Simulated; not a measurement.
Task: Am77+, configuration [Ar]. Calculated with a radial shooting solver on a logarithmic mesh with Libxc functionals: scalar-relativistic Kohn-Sham, r2SCAN, spin-polarised, spherical densities, finite nucleus; meta-GGA in the generalised Kohn-Sham scheme; Fermi nuclear charge, rms radius 5.9048 fm. Some entries of the table are withheld. Estimate them.

| orbital | occ. | eigenvalue (eV) | r(max) (bohr) | <r> (bohr) |
|---|---|---|---|---|
| 1s | 2 | -132390.8 | 0.007661 | 0.01301 |
| 2s | 2 | -30469.30 | (1) | (2) |
| 2p | 6 | (3) | 0.03942 | 0.05079 |
| 3s | 2 | (4) | 0.1259 | 0.1335 |
| 3p | 6 | (5) | 0.1279 | 0.1358 |

Result: 
(1) 2s r(max) (bohr): 0.04578
(2) 2s <r> (bohr): 0.05417
(3) 2p eigenvalue (eV): -26241.23
(4) 3s eigenvalue (eV): -11957.62
(5) 3p eigenvalue (eV): -10744.59

Time and hardware: the calculation behind this took 0.16 s of wall time on one thread (processor not recorded).
